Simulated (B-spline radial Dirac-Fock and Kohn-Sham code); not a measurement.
Magnetic form factor of the 5d shell of U¹⁹⁺

System: U¹⁹⁺ in the configuration [Xe] 4f14 5d5.

The computed values come from a radial B-spline solver: Dirac-Fock densities. ⟨j_K⟩ is the integral of the 5d radial density with the spherical Bessel function j_K(4πsr), s = sin θ/λ.

```tsv
s (Å⁻¹)	⟨j0⟩	⟨j2⟩	⟨j4⟩
0	1.0000	0.0000	0.0000
0.09	0.9581	0.0166	0.0001
0.11	0.9380	0.0245	0.0002
0.14	0.9013	0.0388	0.0005
0.17	0.8573	0.0555	0.0011
0.2	0.8073	0.0741	0.0021
0.24	0.7328	0.1010	0.0042
0.29	0.6314	0.1356	0.0084
0.35	0.5047	0.1749	0.0162
0.43	0.3417	0.2166	0.0315
0.52	0.1852	0.2415	0.0543
0.62	0.0604	0.2383	0.0829
0.75	-0.0219	0.1949	0.1154
0.91	-0.0319	0.1140	0.1341
1.1	0.0091	0.0324	0.1196
1.33	0.0469	-0.0094	0.0714
```

Radial moments of the shell: ⟨r²⟩ = 0.7138, ⟨r⁴⟩ = 0.7168, ⟨r⁶⟩ = 0.9369 in powers of bohr.
